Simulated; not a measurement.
Family: paddlewheels M2(formate)4. Isolated molecules, 0 K electronic values unless said otherwise. Each species was relaxed from one start; no search for lower structures was made at this level. Multiplicities of some members were assumed. In the def2 sets, heavy atoms carry core potentials.

Computed with PBE-D3(BJ)/def2-TZVP // r2SCAN-D4/def2-SVP run with an electronic-structure code.

```
species                            vertical ionisation energy (Delta-SCF) (eV)  HOMO (eV)  dipole moment (D)  LUMO (eV)
---------------------------------  -------------------------------------------  ---------  -----------------  ---------
MoMo, multiplicity 1 (Mo2(HCO2)4)                                            ?      -4.84                  ?          ?
WW, multiplicity 1 (W2(HCO2)4)                                            6.79      -4.44               0.00      -1.80
MoW, multiplicity 1 (MoW(HCO2)4)                                          7.01      -4.62               0.21      -2.14
RhRh, multiplicity 1 (Rh2(HCO2)4)                                         7.69      -5.05               0.00          ?
CuCu, multiplicity 3 (Cu2(HCO2)4)                                            –          –                  ?          –
ZnZn, multiplicity 1 (Zn2(HCO2)4)                                         9.07      -6.71               0.00      -1.48
```

Fill in the missing entries.


- MoMo, multiplicity 1 (Mo2(HCO2)4), vertical ionisation energy (Delta-SCF) (eV): 7.29
- MoMo, multiplicity 1 (Mo2(HCO2)4), dipole moment (D): 0.00
- MoMo, multiplicity 1 (Mo2(HCO2)4), LUMO (eV): -2.49
- RhRh, multiplicity 1 (Rh2(HCO2)4), LUMO (eV): -4.04
- CuCu, multiplicity 3 (Cu2(HCO2)4), dipole moment (D): 0.00
